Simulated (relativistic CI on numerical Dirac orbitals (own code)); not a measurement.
# Calculated levels, Cn LXII

Calculated at this level of theory: Dirac-Coulomb-Breit CI, separate exchange-only KLI orbitals for each configuration, a model potential for QED, unscaled Slater integrals (own radial code, finite nucleus).

Configurations in the expansion (outside the closed core [Ar] 3d10): 4s2 4p6 4d10 4f5, 4s2 4p6 4d9 4f6, 4s2 4p6 4d10 4f4 5s, 4s2 4p5 4d10 4f6, 4s2 4p6 4d10 4f3 5s2, 4s2 4p6 4d10 4f4 5p, 4s 4p6 4d10 4f6, 4s2 4p6 4d10 4f3 5s 5p, 4s2 4p6 4d10 4f4 5d, 4s2 4p6 4d10 4f3 5s 5d, 4s2 4p6 4d10 4f3 5p2, 4p6 4d10 4f7, 4s2 4p5 4d10 4f4 5s2. Levels of other configurations are missing.

```tsv
No.	Configuration	Term	J	E (eV)	%	Next component (%)	jj configuration (%)
41	4s2 4p6 4d10 4f5	2F°	7/2	95.215	26	23 4F°	4f5/2^3 4f7/2^2 (95)
42	4s2 4p6 4d10 4f5	4G°	5/2	96.514	43	18 6P°	4f5/2^3 4f7/2^2 (97)
43	4s2 4p6 4d10 4f5	2H°	11/2	96.564	33	23 2I°	4f5/2^3 4f7/2^2 (97)
44	4s2 4p6 4d10 4f5	4H°	7/2	97.832	35	32 2G°	4f5/2^3 4f7/2^2 (97)
45	4s2 4p6 4d10 4f5	2D°	3/2	97.914	30	18 4F°	4f5/2^3 4f7/2^2 (98)
46	4s2 4p6 4d10 4f5	2H°	11/2	98.742	38	24 4H°	4f5/2^3 4f7/2^2 (97)
47	4s2 4p6 4d10 4f5	2G°	9/2	99.344	29	21 2H°	4f5/2^3 4f7/2^2 (94)
48	4s2 4p6 4d10 4f5	2I°	13/2	99.612	29	26 2K°	4f5/2^3 4f7/2^2 (97)
49	4s2 4p6 4d10 4f5	2D°	5/2	99.648	36	25 4F°	4f5/2^3 4f7/2^2 (98)
50	4s2 4p6 4d10 4f5	2F°	7/2	99.718	25	24 4G°	4f5/2^3 4f7/2^2 (95)
51	4s2 4p6 4d10 4f5	4P°	1/2	104.307	47	38 4D°	4f5/2^3 4f7/2^2 (99)
52	4s2 4p6 4d10 4f5	4F°	3/2	105.333	32	27 4D°	4f5/2^3 4f7/2^2 (96)
53	4s2 4p6 4d10 4f5	4I°	9/2	106.291	23	18 2H°	4f5/2^3 4f7/2^2 (94)
54	4s2 4p6 4d10 4f5	6P°	7/2	106.882	32	21 2G°	4f5/2^3 4f7/2^2 (91)
55	4s2 4p6 4d10 4f5	4I°	13/2	107.120	30	21 2I°	4f5/2^3 4f7/2^2 (96)
56	4s2 4p6 4d10 4f5	2L°	17/2	109.149	42	32 4K°	4f5/2^3 4f7/2^2 (96)
57	4s2 4p6 4d10 4f5	2H°	11/2	110.090	31	24 2I°	4f5/2^3 4f7/2^2 (93)
58	4s2 4p6 4d10 4f5	2H°	9/2	111.704	32	26 2G°	4f5/2^3 4f7/2^2 (96)
59	4s2 4p6 4d10 4f5	2K°	15/2	113.785	36	26 4I°	4f5/2^3 4f7/2^2 (92)
60	4s2 4p6 4d10 4f5	2I°	13/2	115.387	42	32 2K°	4f5/2^3 4f7/2^2 (95)
61	4s2 4p6 4d10 4f5	2H°	11/2	115.543	36	23 4H°	4f5/2^3 4f7/2^2 (96)
62	4s2 4p6 4d10 4f5	4F°	9/2	116.105	28	24 4G°	4f5/2^3 4f7/2^2 (96)
63	4s2 4p6 4d10 4f5	2F°	7/2	116.193	39	24 4F°	4f5/2^3 4f7/2^2 (93)
64	4s2 4p6 4d10 4f5	4D°	5/2	116.196	35	19 2F°	4f5/2^3 4f7/2^2 (93)
65	4s2 4p6 4d10 4f5	4F°	5/2	117.982	33	25 2F°	4f5/2^3 4f7/2^2 (92)
66	4s2 4p6 4d10 4f5	2P°	3/2	119.699	33	25 4D°	4f5/2^3 4f7/2^2 (90)
67	4s2 4p6 4d10 4f5	2P°	1/2	122.464	43	41 4D°	4f5/2^3 4f7/2^2 (87)
68	4s2 4p6 4d10 4f5	6H°	11/2	123.235	34	32 4I°	4f5/2^2 4f7/2^3 (94)
69	4s2 4p6 4d10 4f5	6H°	15/2	123.307	36	24 4M°	4f5/2^2 4f7/2^3 (96)
70	4s2 4p6 4d10 4f5	2G°	7/2	124.020	33	32 2F°	4f5/2^3 4f7/2^2 (86)
```

Energies count from the lowest computed level; ° marks odd parity. Filled j subshells are mostly left out of the jj labels.

The mean weight of the leading LS term, summed over parents, in these 30 levels is 34 %, and that of the leading jj configuration (from the same eigenvectors) 95 %, so jj coupling describes them better and the LS labels are nominal.

At this charge energies of transitions that change n are usually good to better than 1 %, and those within a shell (Δn = 0) to a few per cent.

LS names give the leading component of a level, which can be under half, so a name can repeat, a term be missing and a line seem to break the LS rules.

Cost: the run behind this took 9 s on one thread (processor not recorded).
